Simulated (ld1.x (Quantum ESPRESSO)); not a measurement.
**PBE ultrasoft dataset for radon, scalar-relativistic all-electron reference.**

radon, ultrasoft, made with ld1.x (Quantum ESPRESSO) 7.5 (PBE, scalar-relativistic). Core [Xe] 4f14, reference 5d10 6s2 6p5.5 (charge +0.5). Waves: 6s (bound): rcut 1.25, rcutus 1.55 bohr; 6s channel at 2.3 Ry: rcut 1.25, rcutus 1.55 bohr; 6p (bound): rcut 1.50, rcutus 1.95 bohr; 6p channel at 4.15 Ry: rcut 1.50, rcutus 1.95 bohr; 5d (bound): rcut 0.90, rcutus 1.20 bohr; 5d channel at -3.4 Ry: rcut 0.90, rcutus 1.20 bohr. Local part: all-electron potential smoothed inside 1.85 bohr (lloc = -2). Core correction: Bessel-smoothed model core, default radius (core density twice the valence density). Augmentation charge: PSQ, radius 1.00 bohr.

All-electron outer shells of the reference configuration (PBE, scalar-relativistic, ld1.x):

```json
{"shell": "5s", "level (eV)": "-206.20", "outermost node (bohr)": "0.42", "outermost maximum (bohr)": "0.72"}
{"shell": "5p", "level (eV)": "-132.33", "outermost node (bohr)": "0.45", "outermost maximum (bohr)": "0.81"}
{"shell": "5d", "level (eV)": "-50.80", "outermost node (bohr)": "0.48", "outermost maximum (bohr)": "0.94"}
{"shell": "6s", "level (eV)": "-26.21", "outermost node (bohr)": "0.90", "outermost maximum (bohr)": "1.64"}
{"shell": "6p", "level (eV)": "-11.72", "outermost node (bohr)": "1.04", "outermost maximum (bohr)": "2.06"}
```

(1) Does this generation succeed?

## Answers

(1) No. ld1.x (Quantum ESPRESSO) 7.5 stopped with "chargeps: negative rho": the pseudo-density turned negative during the self-consistent test, most likely because a state had been found with a wrong node count and its wave set to zero before. Before that it printed "Warning: n=1, l=0 expected 0 nodes, found 1".

Cost: the run behind this lasted 0.6 s of wall time on one thread (processor not recorded).
